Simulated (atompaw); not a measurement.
Scattering properties, PAW (atompaw) potential for S

sulfur (S), PAW, made with atompaw 4.2.0.5 (LDA (PW92), scalar-relativistic). Core [Ne], reference 3s2 3p4. Waves: 3s (bound): rc 1.40 bohr; 3s channel at -0.75 Ry: rc 1.70 bohr; 3p (bound): rc 1.70 bohr; 3p channel at 1.65 Ry: rc 1.70 bohr; 3d channel at 0.45 Ry: rc 1.70 bohr; 3d channel at 2.3 Ry: rc 1.45 bohr. Local part: vpsmatchnc scheme with l = 3 at 0 Ry, radius 1.65 bohr. Core correction: smooth core density matched at 1.40 bohr. Augmentation charge: besselshape compensation charge, radius 1.25 bohr; PAW radius 1.70 bohr; waves and projectors: custom rrkj vanderbiltortho.

The phase is arctan(r·u′/u) with u = r·R(r), unwrapped; energies in Ry, scanned from -3 to 5 Ry. A pole is an energy at which the radial function vanishes at the test radius. The pseudo phase is shifted by a multiple of π to meet the all-electron one at the reference energy, and phase errors are pseudo minus all-electron; the curves can meet again beyond the range given. Levels narrower than the energy grid can be missing from the lists of poles.

| channel | radius (bohr) | reference energy (Ry) | poles, all-electron | poles, pseudo | unbroken range about the reference energy with phases within 0.05 rad | phase error 1 Ry above the reference energy (rad) |
| --- | --- | --- | --- | --- | --- | --- |
| s | 1.71 | -1.27 | 2.06 | 2.06 | below 4.7 | -0.000 |
| p | 1.71 | -0.52 | 3.22 | 3.22 | the whole range | -0.000 |
| d | 1.71 | 0.45 | 4.12 | 4.12 | the whole range | -0.000 |

Phases in the p channel:

```json
{"E (Ry)": "-3.00", "all-electron": "1.111", "pseudo": "1.111"}
{"E (Ry)": "-2.52", "all-electron": "1.039", "pseudo": "1.038"}
{"E (Ry)": "-2.04", "all-electron": "0.929", "pseudo": "0.929"}
{"E (Ry)": "-1.56", "all-electron": "0.750", "pseudo": "0.750"}
{"E (Ry)": "-1.08", "all-electron": "0.434", "pseudo": "0.434"}
{"E (Ry)": "-0.60", "all-electron": "-0.088", "pseudo": "-0.088"}
{"E (Ry)": "-0.12", "all-electron": "-0.649", "pseudo": "-0.649"}
{"E (Ry)": "0.36", "all-electron": "-1.014", "pseudo": "-1.014"}
{"E (Ry)": "0.84", "all-electron": "-1.220", "pseudo": "-1.220"}
{"E (Ry)": "1.32", "all-electron": "-1.345", "pseudo": "-1.345"}
{"E (Ry)": "1.80", "all-electron": "-1.428", "pseudo": "-1.428"}
{"E (Ry)": "2.28", "all-electron": "-1.488", "pseudo": "-1.488"}
{"E (Ry)": "2.76", "all-electron": "-1.534", "pseudo": "-1.534"}
{"E (Ry)": "3.24", "all-electron": "-1.572", "pseudo": "-1.572"}
{"E (Ry)": "3.72", "all-electron": "-1.605", "pseudo": "-1.605"}
{"E (Ry)": "4.20", "all-electron": "-1.634", "pseudo": "-1.635"}
{"E (Ry)": "4.68", "all-electron": "-1.662", "pseudo": "-1.664"}
```

Cost: the atompaw run behind this took 1.8 s (wall time) on one thread (processor not recorded).
